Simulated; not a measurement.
Program: an electronic-structure code. Geometries: PBE0-D4/def2-TZVP. ΔE: electronic, gas phase. CCSD(T)/CBS adds triple-zeta CCSD(T) − MP2 to the extrapolated MP2 energy (def2 sets, frozen cores). This one scheme is used for every species. Functionals use def2-TZVPP. HSE06 is defined as in plane-wave codes. Each species was taken in one conformer, which may not be the lowest.

`O=CBO[SiH3]` + HCl → `[SiH3]OBCl` + `C=O`  (ligand exchange at a B–C bond)

`O=CBO[SiH3]`:

Cartesian coordinates in Å:
```
O -0.796 -1.392 0.620
C -1.210 -0.377 1.140
B -0.580 1.037 0.686
O 0.370 0.991 -0.247
Si 1.105 -0.247 -1.109
H -2.008 -0.456 1.909
H -0.927 2.088 1.147
H 0.126 -0.955 -1.963
H 1.846 -1.155 -0.206
H 2.075 0.466 -1.977
```

HCl:

```xyz
2

Cl    0.337    0.543   -0.021
H    -0.337   -0.543    0.021
```

`[SiH3]OBCl`:

Cartesian coordinates in Å:
```
Si 0.459 -1.066 -0.340
O 0.204 0.166 0.755
B -0.466 1.318 0.681
Cl -1.306 1.780 -0.808
H 1.177 -0.540 -1.525
H 1.290 -2.065 0.367
H -0.839 -1.659 -0.738
H -0.518 2.065 1.608
```

`C=O`:

```xyz
4

C     0.003    0.000    0.004
O    -0.640    0.042   -1.003
H    -0.173   -0.771    0.781
H     0.810    0.729    0.217
```

```json
{"level": "LDA (SPW92)", "ΔE (kJ/mol)": "-91.5"}
{"level": "PBE-D4", "ΔE (kJ/mol)": "-98.0"}
{"level": "PBE0-D4", "ΔE (kJ/mol)": "-100.1"}
{"level": "B2PLYP", "ΔE (kJ/mol)": "-102.0"}
{"level": "PBE0", "ΔE (kJ/mol)": "-101.5"}
{"level": "HSE06", "ΔE (kJ/mol)": "-101.7"}
{"level": "HF/def2-SVP", "ΔE (kJ/mol)": "-109.7"}
{"level": "CCSD/CBS(def2)", "ΔE (kJ/mol)": "-98.6"}
```

What does CCSD(T)/CBS give? (An estimate is asked.)

The program gave: -97.7 kJ/mol. The listed levels differ from it by 6.2, -0.3, -2.4, -4.3, -3.8, -4.0, -12.0, -0.9 kJ/mol.

Largest T1 diagnostic among the species: 0.015.

In def2-TZVPP, CCSD(T) changes the Hartree–Fock value by +12.3 kJ/mol (the triples alone add +0.8 kJ/mol) and MP2 changes it by +6.3 kJ/mol. At CCSD(T), def2-SVP lies −4.4 kJ/mol from the extrapolated value and def2-TZVPP +0.1 kJ/mol. Leaving LDA and LC-ωPBE aside and taking each functional with its dispersion term where it has one, the values, not all of them listed here, spread over 6.8 kJ/mol, from B97M-V to CAM-B3LYP-D4. LDA lies +8.2 kJ/mol from PBE without D4.

CCSD(T)/CBS has its own doubt, a few kJ/mol and more with outer-core shells, so smaller differences from it don't rank the levels.

Wall-clock times of runs on species here (2 to 10 atoms): PBE-D4/def2-TZVPP single point (4 runs), 0.25 to 3.8 s each on 2 to 4 threads; CAM-B3LYP-D4/def2-TZVPP single point (4 runs), 0.25 to 5.5 s each on 2 to 4 threads; B3LYP-D4/def2-TZVPP single point (4 runs), 0.25 to 6.5 s each on 2 to 4 threads; LC-wPBE/def2-TZVPP single point (2 runs), 2.2 to 6 s each on 2 to 4 threads; CCSD(T)/def2-TZVPP single point (4 runs), 0.25 s to 1.7 min each on 2 to 4 threads, plus one NVIDIA H100 GPU for one of the runs; PBE0-D4/def2-TZVP vibrational analysis (4 runs), 1.5 s to 3.2 min each on 2 to 4 threads. The processor wasn't recorded. Some GPUs were shared, and the program was a development build.
